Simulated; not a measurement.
Species: Am III. Configuration: [Hg] 5f7 6p5.5 6d0.5 (fractional occupations, a model configuration).

Calculated with a radial shooting solver on a logarithmic mesh with Libxc functionals: scalar-relativistic Kohn-Sham, PBE, spin-unpolarised, spherical densities, finite nucleus; Fermi nuclear charge, rms radius 5.9048 fm.

Energy parts (eV):
part                       energy
total                  -826273.43
kinetic                 983826.24
electron-nucleus      -2101428.45
Hartree                 304929.02
exchange-correlation    -13600.25

Orbitals (lengths in bohr, moments of r in powers of bohr; r(max) is where P^2 peaks):
orbital  occ.  eigenvalue (eV)    r(max)      <r>   <1/r>      <r^2>
1s          2        -125414.9  0.007663  0.01301   130.0  0.0002390
2s          2        -23755.12   0.04596  0.05460   30.67   0.003554
2p          6        -19524.42   0.03962  0.05131   25.17   0.003231
3s          2        -6070.448    0.1303   0.1409   11.27    0.02276
3p          6        -4904.454    0.1339   0.1459   9.738    0.02471
3d         10        -3938.908    0.1096   0.1329   9.000    0.02063
4s          2        -1585.788    0.2897   0.3041   4.931     0.1043
4p          6        -1205.184    0.3111   0.3288   4.305     0.1227
4d         10        -838.2045    0.3138   0.3405   3.888     0.1333
4f         14        -455.5663    0.2709   0.3338   3.548     0.1300
5s          2        -367.1996    0.5968   0.6264   2.248     0.4384
5p          6        -247.6320    0.6646   0.7067   1.931     0.5603
5d         10        -126.0494    0.7468   0.8244   1.610     0.7717
6s          2         -65.5496     1.265    1.384  0.9540      2.139
6p        5.5         -37.5101     1.524    1.721  0.7486      3.332
5f          7         -17.2740    0.9554    1.307   1.029      2.117
6d        0.5         -13.7923     2.207    2.710  0.4655      8.453

The highest occupied level is 6d at -13.792 eV. Summed over all electrons, <r^2> = 58.13 bohr^2, which gives a Langevin (diamagnetic) susceptibility term of -46 x 10^-6 cm^3/mol. The electron density at the nucleus is 8.752e+06 e/bohr^3 (large components only).

Run time: the run behind this took 0.24 s of wall time on one thread (processor not recorded).
